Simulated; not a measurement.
Gas-phase electronic energies from the program, PBE0-D4/def2-TZVP geometries. CCSD(T)/CBS adds triple-zeta CCSD(T) − MP2 to the extrapolated MP2 energy (def2 sets, frozen cores). DFT in def2-TZVPP. B3LYP here is the variant with VWN-RPA as its local correlation; programs differ in this. Each species was taken in one conformer, which may not be the lowest.

Consider the formal exchange of groups at the Si–Si bond: `O[SiH2][Si](O)(F)F` + `C=C[SiH](O)O` → `O[SiH2]/C=C\[SiH](O)O` + `O[SiH](F)F`.

**Question.** Is it downhill or uphill in electronic energy at CCSD(T)/CBS, and by how much? (Best estimate.)

**Answer.** The program gave: Downhill: ΔE = -0.26 eV.

**Question.** What do these levels give: r2SCAN-D4, PBE0-D4, B3LYP-D4, B2PLYP, B3LYP, HF/def2-TZVPP, SCS-MP2/def2-TZVPP, CCSD(T)/def2-TZVPP, HF/def2-QZVPP, MP2/def2-QZVPP, HF/CBS(def2), CCSD/CBS(def2)? (Estimate.)

**Answer.** The calculation gave: r2SCAN-D4 -0.24, PBE0-D4 -0.18, B3LYP-D4 -0.24, B2PLYP -0.24, B3LYP -0.16, HF/def2-TZVPP -0.19, SCS-MP2/def2-TZVPP -0.31, CCSD(T)/def2-TZVPP -0.28, HF/def2-QZVPP -0.19, MP2/def2-QZVPP -0.34, HF/CBS(def2) -0.19, CCSD/CBS(def2) -0.24 eV.

Largest T1 diagnostic among the species: 0.012.

In def2-TZVPP, CCSD(T) changes the Hartree–Fock value by −0.09 eV (the triples alone add −0.02 eV) and MP2 changes it by −0.16 eV. The D4 term adds −0.07 eV with B3LYP and −0.04 eV with PBE0; it sums over pairs of atoms, weighted by their polarisabilities, and B3LYP, whose exchange is more repulsive, gets the larger term.

Wall times of runs on species here (6 to 15 atoms): PBE0-D4/def2-TZVPP single point (4 runs), 2.1 to 4.2 s each on 2 to 4 threads, plus one NVIDIA H100 GPU for one of the runs; PBE0-D4/def2-TZVP vibrational analysis (2 runs), 49 s to 2.1 min each on 2 to 4 threads. They ran on AMD EPYC 7R13 or Arm Neoverse V2 (where recorded). Some hosts and some GPUs were shared with other jobs. The program was a development build.
